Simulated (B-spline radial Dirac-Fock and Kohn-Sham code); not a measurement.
# Elastic scattering of 12.6 keV positrons by the free fermium atom

These are calculated numbers from a B-spline atomic structure program; the model is relativistic (Dirac) partial waves in the static field of the Dirac-Fock atom, without polarisation or absorption potentials.

Input of the calculation (task.json; shells as n, l, electrons):

```json
{"items": [{
  "Z": 100,
  "q": 0,
  "cfg": [[1, 0, 2], [2, 0, 2], [2, 1, 6], [3, 0, 2], [3, 1, 6], [3, 2, 10], [4, 0, 2], [4, 1, 6], [4, 2, 10], [4, 3, 14], [5, 0, 2], [5, 1, 6], [5, 2, 10], [5, 3, 12], [6, 0, 2], [6, 1, 6], [7, 0, 2]],
  "A": 257,
  "rrms": 5.8852,
  "do": "elastic",
  "energies": [[12600.0, 1]],
  "theta": [5, 10, 15, 20, 25, 30, 35, 40, 45, 50, 55, 60, 65, 70, 75, 80, 85, 90, 95, 100, 105, 110, 115, 120, 125, 130, 135, 140, 145, 150, 155, 160, 165, 170, 175]
}]}
```

Run with: `python xray2_run.py task.json out`

```
θ (°)  dσ/dΩ (a₀²/sr)
    5            23.7
   10            3.10
   15           0.941
   20           0.395
   25           0.196
   30           0.110
   35          0.0683
   40          0.0452
   45          0.0315
   50          0.0229
   55          0.0171
   60          0.0131
   65          0.0103
   70         0.00827
   75         0.00674
   80         0.00558
   85         0.00469
   90         0.00399
   95         0.00344
  100         0.00301
  105         0.00265
  110         0.00236
  115         0.00213
  120         0.00193
  125         0.00177
  130         0.00164
  135         0.00153
  140         0.00144
  145         0.00136
  150         0.00130
  155         0.00125
  160         0.00121
  165         0.00118
  170         0.00116
  175         0.00115
```

The total elastic cross section is 3.34 a₀², the first transport cross section 0.0804 a₀² and the second, weighted with (3/2) sin²θ, 0.172 a₀². The mean deflection is ⟨1 − cos θ⟩ = 0.0241, and 0.40 % of the collisions scatter beyond 90°.
